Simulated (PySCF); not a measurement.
PySCF input file for C₄H₁₂GeO₄, SMILES C[O][Ge]([O]C)([O]C)[O]C, ωB97X/def2-SVP. Geometry: PBE-D3(BJ)/def2-SVP. The isomer is the one that the SMILES or the coordinates give; other isomers of the formula were not compared. The values are those of a single conformer.

```python
import numpy as np
from pyscf import gto, scf, dft, lo
from pyscf.data import radii
from pyscf.prop.polarizability import rks as pol

mol = gto.M(
    atom='''
    C    -1.92976967   -1.11015057   -1.65019880
    O    -1.50617843    0.05248585   -0.94620137
    Ge   -0.00000000    0.00000000   -0.00000000
    O     0.05248584    1.50617839    0.94620143
    C    -1.11015059    1.92976961    1.65019886
    O    -0.05248582   -1.50617844    0.94620136
    C     1.11015063   -1.92976969    1.65019873
    O     1.50617841   -0.05248581   -0.94620141
    C     1.92976963    1.11015065   -1.65019880
    H    -2.95440504   -0.91989115   -2.03097576
    H    -1.95765192   -2.01094121   -0.99845305
    H    -1.27345554   -1.33276497   -2.52228607
    H    -1.33276499    1.27345544    2.52228610
    H    -2.01094122    1.95765189    0.99845309
    H    -0.91989118    2.95440496    2.03097586
    H     2.01094124   -1.95765194    0.99845295
    H     1.33276506   -1.27345557    2.52228601
    H     0.91989122   -2.95440506    2.03097570
    H     1.27345547    1.33276509   -2.52228604
    H     1.95765190    2.01094126   -0.99845300
    H     2.95440498    0.91989125   -2.03097580
    ''',
    basis='def2-SVP',
    charge=0,
    spin=0,
    symmetry=True,
    max_memory=1600,
    verbose=4,
)
mf = dft.RKS(mol, xc='wb97x').density_fit(auxbasis='def2-universal-jkfit')
mf.grids.level = 3
mf.conv_tol = 1e-10
mf.max_cycle = 100
mf.kernel()
mf.analyze()

# [left out here: the lines that compute and print the populations, bond orders and multipoles]
```

Program output:

```
[...]
MO #171 (B #84), energy= 2.61151947863548 occ= 0
MO #172 (A #88), energy= 2.68559884865426 occ= 0
MO #173 (A #89), energy= 2.73167314043118 occ= 0
MO #174 (A #90), energy= 2.73261513390319 occ= 0
MO #175 (B #85), energy= 2.73915252571204 occ= 0
MO #176 (B #86), energy= 2.73915252808658 occ= 0
MO #177 (B #87), energy= 2.75647867785135 occ= 0
MO #178 (B #88), energy= 2.75647868112924 occ= 0
MO #179 (A #91), energy= 2.79544649171824 occ= 0
MO #180 (A #92), energy= 2.81776332337644 occ= 0
MO #181 (B #89), energy= 2.85614655658917 occ= 0
MO #182 (B #90), energy= 2.85614655734596 occ= 0
MO #183 (A #93), energy= 2.89616297722171 occ= 0
MO #184 (A #94), energy= 2.90466259562108 occ= 0
MO #185 (B #91), energy= 2.92725787094626 occ= 0
MO #186 (B #92), energy= 2.92725787142564 occ= 0
MO #187 (A #95), energy= 2.99852509409974 occ= 0
MO #188 (A #96), energy= 2.99972989765243 occ= 0
MO #189 (A #97), energy= 3.01814963456869 occ= 0
MO #190 (B #93), energy= 3.08634803079484 occ= 0
MO #191 (B #94), energy= 3.08634803535276 occ= 0
MO #192 (A #98), energy= 3.10291508807356 occ= 0
MO #193 (A #99), energy= 3.1093001559544 occ= 0
MO #194 (A #100), energy= 3.13465176455403 occ= 0
MO #195 (B #95), energy= 3.15509048757679 occ= 0
MO #196 (B #96), energy= 3.15509048858262 occ= 0
MO #197 (A #101), energy= 3.16654429193827 occ= 0
MO #198 (B #97), energy= 3.29377216895199 occ= 0
MO #199 (B #98), energy= 3.29377217383904 occ= 0
MO #200 (A #102), energy= 3.32181544280248 occ= 0
MO #201 (A #103), energy= 3.45147671163346 occ= 0
MO #202 (B #99), energy= 3.45408224859629 occ= 0
MO #203 (B #100), energy= 3.45408225164099 occ= 0
MO #204 (A #104), energy= 3.48471065413684 occ= 0
 ** Mulliken pop on meta-lowdin orthogonal AOs  **
 ** Mulliken pop  **
pop of  0 C 1s            1.99988
pop of  0 C 2s            0.99988
pop of  0 C 3s            0.00473
pop of  0 C 2px           1.09567
pop of  0 C 2py           0.89536
pop of  0 C 2pz           1.03506
pop of  0 C 3px           0.00416
pop of  0 C 3py           0.00842
pop of  0 C 3pz           0.00543
pop of  0 C 3dxy          0.00122
pop of  0 C 3dyz          0.00256
pop of  0 C 3dz^2         0.00116
pop of  0 C 3dxz          0.00161
pop of  0 C 3dx2-y2       0.00211
pop of  1 O 1s            1.99994
pop of  1 O 2s            1.62973
pop of  1 O 3s            0.00341
pop of  1 O 2px           1.64751
pop of  1 O 2py           1.59318
pop of  1 O 2pz           1.69704
pop of  1 O 3px           0.00303
pop of  1 O 3py           0.00279
pop of  1 O 3pz           0.00321
pop of  1 O 3dxy          0.00093
pop of  1 O 3dyz          0.00114
pop of  1 O 3dz^2         0.00046
pop of  1 O 3dxz          0.00097
pop of  1 O 3dx2-y2       0.00161
pop of  2 Ge 1s           2.00000
pop of  2 Ge 2s           1.99997
pop of  2 Ge 3s           1.99972
pop of  2 Ge 4s           0.88812
pop of  2 Ge 5s           0.01217
pop of  2 Ge 2px          1.99999
pop of  2 Ge 2py          1.99999
pop of  2 Ge 2pz          1.99999
pop of  2 Ge 3px          1.99988
pop of  2 Ge 3py          1.99988
pop of  2 Ge 3pz          1.99988
pop of  2 Ge 4px          0.51402
pop of  2 Ge 4py          0.51402
pop of  2 Ge 4pz          0.54114
pop of  2 Ge 5px          0.01519
pop of  2 Ge 5py          0.01519
pop of  2 Ge 5pz          0.01284
pop of  2 Ge 3dxy         1.99959
pop of  2 Ge 3dyz         1.99933
pop of  2 Ge 3dz^2        1.99969
pop of  2 Ge 3dxz         1.99933
pop of  2 Ge 3dx2-y2      1.99935
pop of  2 Ge 4dxy         0.00586
pop of  2 Ge 4dyz         0.00735
pop of  2 Ge 4dz^2        0.01026
pop of  2 Ge 4dxz         0.00735
pop of  2 Ge 4dx2-y2      0.00897
pop of  2 Ge 5dxy         0.00293
pop of  2 Ge 5dyz         0.00145
pop of  2 Ge 5dz^2        0.00503
pop of  2 Ge 5dxz         0.00145
pop of  2 Ge 5dx2-y2      0.00136
pop of  3 O 1s            1.99994
pop of  3 O 2s            1.62973
pop of  3 O 3s            0.00341
pop of  3 O 2px           1.59318
pop of  3 O 2py           1.64751
pop of  3 O 2pz           1.69704
pop of  3 O 3px           0.00279
pop of  3 O 3py           0.00303
pop of  3 O 3pz           0.00321
pop of  3 O 3dxy          0.00093
pop of  3 O 3dyz          0.00097
pop of  3 O 3dz^2         0.00046
pop of  3 O 3dxz          0.00114
pop of  3 O 3dx2-y2       0.00161
pop of  4 C 1s            1.99988
pop of  4 C 2s            0.99988
pop of  4 C 3s            0.00473
pop of  4 C 2px           0.89536
pop of  4 C 2py           1.09567
pop of  4 C 2pz           1.03506
pop of  4 C 3px           0.00842
pop of  4 C 3py           0.00416
pop of  4 C 3pz           0.00543
pop of  4 C 3dxy          0.00122
pop of  4 C 3dyz          0.00161
pop of  4 C 3dz^2         0.00116
pop of  4 C 3dxz          0.00256
pop of  4 C 3dx2-y2       0.00211
pop of  5 O 1s            1.99994
pop of  5 O 2s            1.62973
pop of  5 O 3s            0.00341
pop of  5 O 2px           1.59318
pop of  5 O 2py           1.64751
pop of  5 O 2pz           1.69704
pop of  5 O 3px           0.00279
pop of  5 O 3py           0.00303
pop of  5 O 3pz           0.00321
pop of  5 O 3dxy          0.00093
pop of  5 O 3dyz          0.00097
pop of  5 O 3dz^2         0.00046
pop of  5 O 3dxz          0.00114
pop of  5 O 3dx2-y2       0.00161
pop of  6 C 1s            1.99988
pop of  6 C 2s            0.99988
pop of  6 C 3s            0.00473
pop of  6 C 2px           0.89536
pop of  6 C 2py           1.09567
pop of  6 C 2pz           1.03506
pop of  6 C 3px           0.00842
pop of  6 C 3py           0.00416
pop of  6 C 3pz           0.00543
pop of  6 C 3dxy          0.00122
pop of  6 C 3dyz          0.00161
pop of  6 C 3dz^2         0.00116
pop of  6 C 3dxz          0.00256
pop of  6 C 3dx2-y2       0.00211
pop of  7 O 1s            1.99994
pop of  7 O 2s            1.62973
pop of  7 O 3s            0.00341
pop of  7 O 2px           1.64751
pop of  7 O 2py           1.59318
pop of  7 O 2pz           1.69704
pop of  7 O 3px           0.00303
pop of  7 O 3py           0.00279
pop of  7 O 3pz           0.00321
pop of  7 O 3dxy          0.00093
pop of  7 O 3dyz          0.00114
pop of  7 O 3dz^2         0.00046
pop of  7 O 3dxz          0.00097
pop of  7 O 3dx2-y2       0.00161
pop of  8 C 1s            1.99988
pop of  8 C 2s            0.99988
pop of  8 C 3s            0.00473
pop of  8 C 2px           1.09567
pop of  8 C 2py           0.89536
pop of  8 C 2pz           1.03506
pop of  8 C 3px           0.00416
pop of  8 C 3py           0.00842
pop of  8 C 3pz           0.00543
pop of  8 C 3dxy          0.00122
pop of  8 C 3dyz          0.00256
pop of  8 C 3dz^2         0.00116
pop of  8 C 3dxz          0.00161
pop of  8 C 3dx2-y2       0.00211
pop of  9 H 1s            0.88698
pop of  9 H 2s            0.00816
pop of  9 H 2px           0.00108
pop of  9 H 2py           0.00014
pop of  9 H 2pz           0.00019
pop of  10 H 1s           0.89628
pop of  10 H 2s           0.00871
pop of  10 H 2px          0.00010
pop of  10 H 2py          0.00091
pop of  10 H 2pz          0.00062
pop of  11 H 1s           0.90536
pop of  11 H 2s           0.00744
pop of  11 H 2px          0.00053
pop of  11 H 2py          0.00013
pop of  11 H 2pz          0.00086
pop of  12 H 1s           0.90536
pop of  12 H 2s           0.00744
pop of  12 H 2px          0.00013
pop of  12 H 2py          0.00053
pop of  12 H 2pz          0.00086
pop of  13 H 1s           0.89628
pop of  13 H 2s           0.00871
pop of  13 H 2px          0.00091
pop of  13 H 2py          0.00010
pop of  13 H 2pz          0.00062
pop of  14 H 1s           0.88698
pop of  14 H 2s           0.00816
pop of  14 H 2px          0.00014
pop of  14 H 2py          0.00108
pop of  14 H 2pz          0.00019
pop of  15 H 1s           0.89628
pop of  15 H 2s           0.00871
pop of  15 H 2px          0.00091
pop of  15 H 2py          0.00010
pop of  15 H 2pz          0.00062
pop of  16 H 1s           0.90536
pop of  16 H 2s           0.00744
pop of  16 H 2px          0.00013
pop of  16 H 2py          0.00053
pop of  16 H 2pz          0.00086
pop of  17 H 1s           0.88698
pop of  17 H 2s           0.00816
pop of  17 H 2px          0.00014
pop of  17 H 2py          0.00108
pop of  17 H 2pz          0.00019
pop of  18 H 1s           0.90536
pop of  18 H 2s           0.00744
pop of  18 H 2px          0.00053
pop of  18 H 2py          0.00013
pop of  18 H 2pz          0.00086
pop of  19 H 1s           0.89628
pop of  19 H 2s           0.00871
pop of  19 H 2px          0.00010
pop of  19 H 2py          0.00091
pop of  19 H 2pz          0.00062
pop of  20 H 1s           0.88698
pop of  20 H 2s           0.00816
pop of  20 H 2px          0.00108
pop of  20 H 2py          0.00014
pop of  20 H 2pz          0.00019
 [note: PySCF takes these on meta-Lowdin orbitals]
 ** Mulliken atomic charges  **
charge of    0C =     -0.05725
charge of    1O =     -0.58494
charge of    2Ge =      1.43873
charge of    3O =     -0.58494
charge of    4C =     -0.05725
charge of    5O =     -0.58494
charge of    6C =     -0.05725
charge of    7O =     -0.58494
charge of    8C =     -0.05725
charge of    9H =      0.10345
charge of   10H =      0.09337
charge of   11H =      0.08568
charge of   12H =      0.08568
charge of   13H =      0.09337
charge of   14H =      0.10345
charge of   15H =      0.09337
charge of   16H =      0.08568
charge of   17H =      0.10345
charge of   18H =      0.08568
charge of   19H =      0.09337
charge of   20H =      0.10345
Dipole moment(X, Y, Z, Debye): -0.00000,  0.00000, -0.00000
Mulliken charges [ 0.1431 -0.5361  1.107  -0.5361  0.1431 -0.5361  0.1431 -0.5361  0.1431
  0.0415  0.0423  0.0324  0.0324  0.0423  0.0415  0.0423  0.0324  0.0415
  0.0324  0.0423  0.0415] spin [0. 0. 0. 0. 0. 0. 0. 0. 0. 0. 0. 0. 0. 0. 0. 0. 0. 0. 0. 0. 0.]
lowdin charges [ 0.0709 -0.2659  0.5614 -0.2659  0.0709 -0.2659  0.0709 -0.2659  0.0709
  0.0225  0.018   0.014   0.014   0.018   0.0225  0.018   0.014   0.0225
  0.014   0.018   0.0225] spin [0. 0. 0. 0. 0. 0. 0. 0. 0. 0. 0. 0. 0. 0. 0. 0. 0. 0. 0. 0. 0.]
meta_lowdin charges [-0.0572 -0.5849  1.4387 -0.5849 -0.0572 -0.5849 -0.0572 -0.5849 -0.0572
  0.1035  0.0934  0.0857  0.0857  0.0934  0.1035  0.0934  0.0857  0.1035
  0.0857  0.0934  0.1035] spin [0. 0. 0. 0. 0. 0. 0. 0. 0. 0. 0. 0. 0. 0. 0. 0. 0. 0. 0. 0. 0.]
IAO charges [-0.1659 -0.6074  1.5591 -0.6074 -0.1659 -0.6074 -0.1659 -0.6074 -0.1659
  0.1399  0.126   0.1176  0.1176  0.126   0.1399  0.126   0.1176  0.1399
  0.1176  0.126   0.1399] spin [0. 0. 0. 0. 0. 0. 0. 0. 0. 0. 0. 0. 0. 0. 0. 0. 0. 0. 0. 0. 0.]
bond order C1-O2: Mayer 0.943, Wiberg (Lowdin) 1.148
bond order O2-Ge3: Mayer 1.010, Wiberg (Lowdin) 1.223
bond order Ge3-O4: Mayer 1.010, Wiberg (Lowdin) 1.223
bond order O4-C5: Mayer 0.943, Wiberg (Lowdin) 1.148
bond order Ge3-O6: Mayer 1.010, Wiberg (Lowdin) 1.223
bond order O6-C7: Mayer 0.943, Wiberg (Lowdin) 1.148
bond order Ge3-O8: Mayer 1.010, Wiberg (Lowdin) 1.223
bond order O8-C9: Mayer 0.943, Wiberg (Lowdin) 1.148
bond order C1-H10: Mayer 0.982, Wiberg (Lowdin) 0.970
bond order C1-H11: Mayer 0.971, Wiberg (Lowdin) 0.965
bond order C1-H12: Mayer 0.974, Wiberg (Lowdin) 0.968
bond order C5-H13: Mayer 0.974, Wiberg (Lowdin) 0.968
bond order C5-H14: Mayer 0.971, Wiberg (Lowdin) 0.965
bond order C5-H15: Mayer 0.982, Wiberg (Lowdin) 0.970
bond order C7-H16: Mayer 0.971, Wiberg (Lowdin) 0.965
bond order C7-H17: Mayer 0.974, Wiberg (Lowdin) 0.968
bond order C7-H18: Mayer 0.982, Wiberg (Lowdin) 0.970
bond order C9-H19: Mayer 0.974, Wiberg (Lowdin) 0.968
bond order C9-H20: Mayer 0.971, Wiberg (Lowdin) 0.965
bond order C9-H21: Mayer 0.982, Wiberg (Lowdin) 0.970
dipole / D [-0.  0. -0.] traceless quadrupole (Buckingham) / D A [[-1.5823  0.      0.    ]
 [ 0.     -1.5823 -0.    ]
 [ 0.     -0.      3.1646]]
ESP charges [-0.2113 -0.43    1.2294 -0.43   -0.2113 -0.43   -0.2113 -0.43   -0.2113
  0.1339  0.0932  0.1068  0.1068  0.0932  0.1339  0.0932  0.1068  0.1339
  0.1068  0.0932  0.1339]
Isotropic polarizability 78.7367480202
Polarizability anisotropy 1.33459292433
```

The run converged.
